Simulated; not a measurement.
One composition, many first guesses: C2H6Cl2Si, drawn as [SiH3]CC(Cl)Cl. Multiplicity 1 throughout.

Atoms are numbered as in this geometry, which each start damages in one way:

```xyz
11

Si    -1.4147    -0.4112    -0.2012
C      0.1654    -0.0054     0.7407
C      1.3403     0.4151    -0.1524
Cl     0.9807     1.9048    -1.0689
Cl     1.8214    -0.8857    -1.2769
H     -1.1753    -1.5279    -1.1271
H     -2.4608    -0.7977     0.7567
H     -1.8665     0.7668    -0.9560
H     -0.0600     0.8130     1.4567
H      0.4564    -0.9012     1.3289
H      2.2132     0.6295     0.4995
```
Charge 0, spin multiplicity 1.

Method: PBE0/def2-TZVP, restricted.

|  | start | first stationary point | final structure | point group | ΔE (kcal/mol) |
|---|---|---|---|---|---|
| A | all coordinates scaled by 0.85 | very flat minimum | same bonds | C1 | 8.5 |
| B | all coordinates scaled by 1.40 | very flat minimum | same bonds | Cs | 8.5 |
| C | H6 moved onto C3 | very flat minimum | same bonds | C1 | 8.5 |
| D | every atom displaced at random, sigma 0.10 A | very flat minimum | same bonds | C1 | 8.5 |
| E | positions of Si1 and C2 exchanged | minimum | C[SiH2]C(Cl)Cl | Cs | 0.0 |

ΔE is the electronic energy of the final structure above the lowest one found. Bonds are judged by distance (1.2 times the sum of covalent radii, 1.32 for bridging hydrogen, 1.5 where pieces are held stiffly; atoms across a flat four-ring of two O, N, S or halogen bridges, and doubly bridged s-block atoms, are not joined). These are local relaxations, not a global search.
